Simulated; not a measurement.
**Equilibrium of GaH2Br + CHF3O ⇌ GaH2(OH) + CBrF3 at process temperatures**

Gas-phase species: GaH2Br `[GaH2][Br]`, singlet; CHF3O `OC(F)(F)F`, singlet; GaH2(OH), singlet; CBrF3 (bromofluoroform) `FC(F)(F)Br`, singlet. The partners trade Br for OH: Ga–Br and C–OH bonds give way to Ga–OH and C–Br.

The electronic reaction energy at CCSD(T)/def2-TZVPP is +125.9 kJ/mol. Shapes: PBE0-D4/def2-TZVP. Programs: an electronic-structure code. Enthalpy and entropy come from rigid-rotor, harmonic-oscillator sums on unscaled PBE0-D4/def2-TZVP wavenumbers, ideal gases at 1 bar. Symmetry numbers: GaH2Br 2, CHF3O 1, GaH2(OH) 1, CBrF3 3. R = 8.3145 J/(mol K).

| T (K) | ΔH (kJ/mol) | ΔS (J/(mol K)) |
| --- | --- | --- |
| 400 | +121.9 | -4.1 |
| 600 | +122.7 | -2.5 |
| 800 | ? | ? |

Question: Work out ln K at 400 and 600 K, and from these estimate it at 800 K.

Answer: 
1. 400 K: ΔG = +121.9 − 400 × (-4.1)/1000 = +123.5 kJ/mol; ln K = −ΔG/RT = -37.13.
2. 600 K: ΔG = +122.7 − 600 × (-2.5)/1000 = +124.2 kJ/mol; ln K = −ΔG/RT = -24.90.
3. Slope against 1000/T: (-24.90 − (-37.13))/(1.6667 − 2.5000) = -14.68, that is −ΔH/R with ΔH near +122 kJ/mol.
4. 800 K: ln K = -37.13 + (-14.68) × (1.2500 − 2.5000) = -18.78.

The full sums give ΔH = +123.3 kJ/mol, ΔS = -1.6 J/(mol K), ΔG = +124.6 kJ/mol and ln K = -18.73 at 800 K, so the line is off by -0.05 in ln K; without rounding the miss is -0.04, from the change of ΔH with temperature. The reactants are favoured over this whole range. An error of 10 kJ/mol in the energy moves ln K by 1.5 at 800 K. Soft modes are treated as harmonic, which can err either way at these temperatures; the lowest are those of CHF3O (232 cm⁻¹). Other reactions of these species are left aside. Relativity is left out for Br, Ga. Outer-core shells of Br, Ga are correlated, in sets that cover them unevenly.

Wall-clock times with 4 to 6 atoms in the input: CCSD(T)/def2-TZVPP single point (4 runs), 9.5 to 26 s each; PBE0-D4/def2-TZVP vibrational analysis (4 runs), 26 to 75 s each. They ran on 2 to 4 threads of Arm Neoverse V2 (where recorded). Launch command of the longest: `dft run in.yaml --threads 2 --pin off --events-out ev --progress --plain --max-ram 32768MiB --backend cpu`. This isn't a like-for-like benchmark. Some hosts were shared, so the times are rough. The program was a development build.
